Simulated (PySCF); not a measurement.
Isomers of C2H4OS. Gas-phase values, no solvent. One relaxed conformer stands for each flexible species; it need not be the lowest. Strings in code marks are SMILES.

The T1 excitation (TDA) from two functionals at the same geometries (r2SCAN-D4/def2-TZVP), both in PySCF: PBE-D3(BJ)/def2-TZVP and r2SCAN-D4/def2-TZVP. Excitations are Tamm–Dancoff values on a coarser integration grid. The basis has no diffuse functions, so Rydberg states are missing or too high.

| species | PBE-D3(BJ)/def2-TZVP (eV) | r2SCAN-D4/def2-TZVP (eV) |
|---|---|---|
| `O/C=C/S` (H–O–C–C torsion -180°, C–C–S–H torsion 0°) | 3.61 | 3.56 |
| `O/C=C\S` (H–O–C–C torsion 0°, C–C–S–H torsion -99°) | 4.07 | 4.05 |
| `S1COC1` | 3.55 | 3.82 |
| `COC=S` (C–O–C–S torsion 0°) | 2.88 | 3.12 |
| `CC(O)=S` (S–C–O–H torsion 0°) | 2.90 | 3.18 |
| `CC(=O)S` (O–C–S–H torsion 0°) | 4.13 | 4.45 |

Over these rows, drawn at random from the members with no instability flagged (it was tested for open shells, ions and some series alone), PBE minus r2SCAN-D4: mean -0.17 eV, from -0.32 eV to +0.05 eV.
